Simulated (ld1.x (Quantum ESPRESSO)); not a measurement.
## In: RRKJ pseudisation with PBE, scalar-relativistic reference atom.

| Item | Value |
| --- | --- |
| Element | In (Z = 49) |
| Generator | ld1.x (Quantum ESPRESSO) 7.5 |
| Type | norm-conserving RRKJ (Kleinman–Bylander form) |
| Functional | PBE |
| Relativity | scalar-relativistic |
| Frozen core | [Ar] 3d10 |
| Valence charge | 21 |
| Reference configuration | 4s2 4p6 4d10 5s2 5p0.5 (charge +0.5) |
| Partial waves | 4s (bound): rc 1.05 bohr; 4d (bound): rc 1.00 bohr; 4p (bound): rc 1.35 bohr |
| Local potential | the p channel |
| Core correction | none |
| rho0 | 0.001 |

Occupied shells without a wave of their own: 5p, 5s. They enter only through the test configuration that unscreens the potential.

All-electron outer shells of the reference configuration (PBE, scalar-relativistic, ld1.x):

| shell | level (eV) | outermost node (bohr) | outermost maximum (bohr) |
| --- | --- | --- | --- |
| 3d | -436.20 | – | 0.26 |
| 4s | -123.15 | 0.41 | 0.77 |
| 4p | -81.62 | 0.42 | 0.82 |
| 4d | -22.11 | 0.40 | 0.94 |
| 5s | -11.39 | 1.02 | 2.13 |
| 5p | -5.31 | 1.14 | 2.74 |

Problem. Is a potential produced?

Solution. No. ld1.x (Quantum ESPRESSO) 7.5 stopped with "run_pseudo: Errors in PS-KS equation": the pseudo-atom solver did not find the valence states with the expected number of nodes, which is the usual sign of a ghost state. Before that it printed "Warning: n=2, l=0 expected 1 nodes, found 2".

The calculation behind this lasted 0.49 s of wall time on one thread (processor not recorded).
